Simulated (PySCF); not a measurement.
Members of one series of related molecules.

All values: PBE0/pcSseg-1 (PySCF) at GFN2-xTB geometries, gas phase, one conformer each.

(1) Rank by the lowest IAO charge on any atom, highest value first.
A. `C=C[SiH2][C@@](C)(Cl)CC`
B. `C=C[SiH2][C@@](C)(Cl)C[SiH3]`
C. `C=C[SiH2][C@](C)(Cl)CO`

(2) Rank by HOMO energy, highest first.
A. `C=C[SiH2][C@](C)(Cl)C(F)(F)F`
B. `C=C[SiH2][C@](C)(Cl)CC#N`
C. `C=C[SiH2]C(C)(Cl)Cl`
D. `C=C[SiH2][C@@](C)(Cl)C#CC`
E. `C=C[SiH2][C@@](C)(Cl)C1CC1`
F. `C=C[SiH2][C@H](C)Cl`

(3) Rank by the highest IAO charge on any atom, highest value first.
A. `C=C[SiH2][C@](C)(Cl)C(F)(F)F`
B. `C=C[SiH2]C(C)(Cl)Cl`
C. `C=C[SiH2][C@](C)(Cl)CO`

Results:

(1) A (-0.421 e), B (-0.529 e), C (-0.544 e).

(2) D (-7.21 eV), E (-7.52 eV), F (-7.80 eV), C (-7.96 eV), B (-8.11 eV), A (-8.31 eV).

(3) A (+0.798 e), B (+0.767 e), C (+0.749 e).

All values together:

```
                      SMILES                       change     formula  μ (D)  HOMO (eV)  LUMO (eV)  lowest IAO charge (e)  highest IAO charge (e)  lowest Hirshfeld charge (e)  highest Hirshfeld charge (e)
         C=C[SiH2][C@H](C)Cl                       parent    C4H9ClSi   2.03      -7.80      -0.50             -0.422 (C)             +0.760 (Si)                   -0.136 (C)                   +0.327 (Si)
    C=C[SiH2][C@](C)(Cl)CC#N     H on C replaced by CH2CN  C6H10ClNSi   1.80      -8.11      -0.81             -0.426 (C)             +0.745 (Si)                   -0.219 (N)                   +0.322 (Si)
  C=C[SiH2][C@@](C)(Cl)C1CC1       H on C replaced by cPr   C7H13ClSi   1.66      -7.52      -0.44             -0.419 (C)             +0.754 (Si)                   -0.141 (C)                   +0.316 (Si)
      C=C[SiH2][C@](C)(Cl)CO     H on C replaced by CH2OH  C5H11ClOSi   2.02      -7.83      -0.58             -0.544 (O)             +0.749 (Si)                   -0.224 (O)                   +0.325 (Si)
     C=C[SiH2][C@@](C)(Cl)CF      H on C replaced by CH2F  C5H10ClFSi   1.09      -7.91      -0.55             -0.420 (C)             +0.750 (Si)                   -0.136 (C)                   +0.319 (Si)
C=C[SiH2][C@@](C)(Cl)C[SiH3]   H on C replaced by CH2SiH3  C5H13ClSi2   1.64      -7.77      -0.54             -0.529 (C)             +0.744 (Si)                   -0.166 (C)                   +0.316 (Si)
  C=C[SiH2][C@@](C)(Cl)C(C)C       H on C replaced by iPr   C7H15ClSi   2.06      -7.60      -0.44             -0.421 (C)             +0.740 (Si)                   -0.133 (C)                   +0.315 (Si)
     C=C[SiH2][C@@](C)(Cl)CC      H on C replaced by C2H5   C6H13ClSi   1.94      -7.62      -0.44             -0.421 (C)             +0.750 (Si)                   -0.135 (C)                   +0.319 (Si)
         C=C[SiH2]C(C)(Cl)Cl        H on C replaced by Cl   C4H8Cl2Si   2.82      -7.96      -0.82             -0.430 (C)             +0.767 (Si)                   -0.139 (C)                   +0.314 (Si)
C=C[SiH2][C@](C)(Cl)C(F)(F)F       H on C replaced by CF3  C5H8ClF3Si   3.20      -8.31      -0.78             -0.426 (C)              +0.798 (C)                   -0.138 (C)                   +0.315 (Si)
   C=C[SiH2][C@@](C)(Cl)C#CC  H on C replaced by propynyl   C7H11ClSi   2.07      -7.21      -0.36             -0.436 (C)             +0.775 (Si)                   -0.139 (C)                   +0.325 (Si)
    C=C[SiH2][C@@](C)(Cl)COC   H on C replaced by CH2OCH3  C6H13ClOSi   2.69      -7.58      -0.30             -0.417 (C)             +0.760 (Si)                   -0.134 (C)                   +0.306 (Si)
```

Conformers: `[CH2:1]=[CH:2][SiH2:3][C@H:4]([CH3:5])[Cl:6]` with C1–C2–Si3–C4 -133°, C2–Si3–C4–C5 58°; `[CH2:1]=[CH:2][SiH2:3][C@:4]([CH3:5])([Cl:6])[CH2:7][C:8]#[N:9]` with C1–C2–Si3–C4 101°, C2–Si3–C4–C5 -178°, Si3–C4–C7–C8 -63°; `[CH2:1]=[CH:2][SiH2:3][C@@:4]([CH3:5])([Cl:6])[CH:7]1[CH2:8][CH2:9]1` with C1–C2–Si3–C4 179°, C2–Si3–C4–C5 -59°, Si3–C4–C7–C8 -151°; `[CH2:1]=[CH:2][SiH2:3][C@:4]([CH3:5])([Cl:6])[CH2:7][OH:8]` with C1–C2–Si3–C4 -118°, C2–Si3–C4–C5 56°, Si3–C4–C7–O8 176°, C4–C7–O8–H -54°; `[CH2:1]=[CH:2][SiH2:3][C@@:4]([CH3:5])([Cl:6])[CH2:7][F:8]` with C1–C2–Si3–C4 117°, C2–Si3–C4–C5 -58°, Si3–C4–C7–F8 56°; `[CH2:1]=[CH:2][SiH2:3][C@@:4]([CH3:5])([Cl:6])[CH2:7][SiH3:8]` with C1–C2–Si3–C4 -114°, C2–Si3–C4–C5 179°, Si3–C4–C7–Si8 67°; `[CH2:1]=[CH:2][SiH2:3][C@@:4]([CH3:5])([Cl:6])[CH:7]([CH3:8])[CH3:9]` with C1–C2–Si3–C4 -125°, C2–Si3–C4–C5 176°, Si3–C4–C7–C8 -177°; `[CH2:1]=[CH:2][SiH2:3][C@@:4]([CH3:5])([Cl:6])[CH2:7][CH3:8]` with C1–C2–Si3–C4 -119°, C2–Si3–C4–C5 -176°, Si3–C4–C7–C8 -178°; `[CH2:1]=[CH:2][SiH2:3][C:4]([CH3:5])([Cl:6])[Cl:7]` with C1–C2–Si3–C4 -138°, C2–Si3–C4–C5 59°; `[CH2:1]=[CH:2][SiH2:3][C@:4]([CH3:5])([Cl:6])[C:7]([F:8])([F:9])[F:10]` with C1–C2–Si3–C4 -146°, C2–Si3–C4–C5 58°; `[CH2:1]=[CH:2][SiH2:3][C@@:4]([CH3:5])([Cl:6])[C:7]#[C:8][CH3:9]` with C1–C2–Si3–C4 128°, C2–Si3–C4–C5 -179°; `[CH2:1]=[CH:2][SiH2:3][C@@:4]([CH3:5])([Cl:6])[CH2:7][O:8][CH3:9]` with C1–C2–Si3–C4 -128°, C2–Si3–C4–C5 172°, Si3–C4–C7–O8 40°, C4–C7–O8–C9 -168°.

Q: Give the shifts from the parent, `C=C[SiH2][C@H](C)Cl`.

A: 
| SMILES | change in μ (D) | change in HOMO (eV) | change in LUMO (eV) |
| --- | --- | --- | --- |
| C=C[SiH2][C@](C)(Cl)CC#N | -0.23 | -0.31 | -0.31 |
| C=C[SiH2][C@@](C)(Cl)C1CC1 | -0.37 | +0.28 | +0.06 |
| C=C[SiH2][C@](C)(Cl)CO | -0.01 | -0.03 | -0.08 |
| C=C[SiH2][C@@](C)(Cl)CF | -0.94 | -0.11 | -0.05 |
| C=C[SiH2][C@@](C)(Cl)C[SiH3] | -0.39 | +0.03 | -0.04 |
| C=C[SiH2][C@@](C)(Cl)C(C)C | +0.03 | +0.20 | +0.06 |
| C=C[SiH2][C@@](C)(Cl)CC | -0.09 | +0.18 | +0.06 |
| C=C[SiH2]C(C)(Cl)Cl | +0.79 | -0.16 | -0.32 |
| C=C[SiH2][C@](C)(Cl)C(F)(F)F | +1.17 | -0.51 | -0.28 |
| C=C[SiH2][C@@](C)(Cl)C#CC | +0.04 | +0.59 | +0.14 |
| C=C[SiH2][C@@](C)(Cl)COC | +0.66 | +0.22 | +0.20 |

Run times: 12 timed runs behind this (PBE0/pcSseg-1 NMR shielding; inputs of 15 to 24 atoms) took 18 s to 1.7 min of wall time each (median 50 s), on one thread of various Arm Neoverse and Intel Xeon processors. The hosts were shared with other jobs.
